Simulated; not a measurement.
Species: Es+. Configuration: [Rn] 5f11 7s1 (the NIST ground configuration).

Calculated with a radial shooting solver on a logarithmic mesh with Libxc functionals: Dirac Kohn-Sham, Slater X-alpha with alpha = 0.838, spin-unpolarised, spherical densities, finite nucleus; open shells fill j = l - 1/2 first; Fermi nuclear charge, rms radius 5.85 fm (estimated from 0.836 A^(1/3) + 0.57 fm).

Energy parts (Ry):
part                    energy
total              -68153.6951
kinetic             87092.8378
electron-nucleus  -179106.5945
Hartree             25179.0913
exchange            -1319.0296

Orbitals (lengths in bohr, moments of r in powers of bohr):
| orbital | occ. | eigenvalue (Ry) | <r> | small-component weight |
|---|---|---|---|---|
| 1s1/2 | 2 | -10202.13 | 0.01220 | 1.51e-01 |
| 2s1/2 | 2 | -1964.387 | 0.05027 | 3.63e-02 |
| 2p1/2 | 2 | -1903.655 | 0.04018 | 3.66e-02 |
| 2p3/2 | 4 | -1494.097 | 0.05141 | 2.99e-02 |
| 3s1/2 | 2 | -508.5279 | 0.1313 | 1.26e-02 |
| 3p1/2 | 2 | -479.8206 | 0.1226 | 1.26e-02 |
| 3p3/2 | 4 | -383.5130 | 0.1427 | 1.06e-02 |
| 3d3/2 | 4 | -337.7181 | 0.1224 | 1.05e-02 |
| 3d5/2 | 6 | -319.0187 | 0.1282 | 1.01e-02 |
| 4s1/2 | 2 | -135.5925 | 0.2832 | 4.72e-03 |
| 4p1/2 | 2 | -122.1521 | 0.2800 | 4.63e-03 |
| 4p3/2 | 4 | -96.04499 | 0.3184 | 3.87e-03 |
| 4d3/2 | 4 | -74.61493 | 0.3120 | 3.66e-03 |
| 4d5/2 | 6 | -69.93692 | 0.3230 | 3.48e-03 |
| 4f5/2 | 6 | -41.63142 | 0.3058 | 3.14e-03 |
| 4f7/2 | 8 | -40.33332 | 0.3111 | 3.07e-03 |
| 5s1/2 | 2 | -31.48101 | 0.5762 | 1.64e-03 |
| 5p1/2 | 2 | -25.91778 | 0.5933 | 1.54e-03 |
| 5p3/2 | 4 | -19.17180 | 0.6743 | 1.25e-03 |
| 5d3/2 | 4 | -10.97235 | 0.7380 | 1.03e-03 |
| 5d5/2 | 6 | -9.96814 | 0.7659 | 9.66e-04 |
| 5f5/2 | 6 | -1.05028 | 1.103 | 5.10e-04 |
| 5f7/2 | 5 | -0.91193 | 1.145 | 4.81e-04 |
| 6s1/2 | 2 | -4.87255 | 1.272 | 3.95e-04 |
| 6p1/2 | 2 | -3.21411 | 1.416 | 3.16e-04 |
| 6p3/2 | 4 | -2.17003 | 1.691 | 2.19e-04 |
| 7s1/2 | 1 | -0.71923 | 3.443 | 5.01e-05 |

The highest occupied level is 7s1/2 at -9.786 eV. Summed over all electrons, <r^2> = 65.50 bohr^2, which gives a Langevin (diamagnetic) susceptibility term of -51.9 x 10^-6 cm^3/mol. For comparison, the ionisation energy in NIST's Atomic Spectra Database is 12.2 eV (semi-empirical). In exact Kohn-Sham theory the highest level is minus the ionisation energy, but local and semilocal functionals leave it too shallow, through self-interaction and a potential that decays too fast; potentials with the right tail come closer. The density falls to 0.001 e/bohr^3 at r = 4.32 bohr. The electron density at the nucleus is 1.119e+07 e/bohr^3.

Beside tabulated values, note that spin-unpolarised runs miss the spin-polarisation part of the exchange energy of open shells.

The run behind this took 0.21 s of wall time on one thread (processor not recorded).
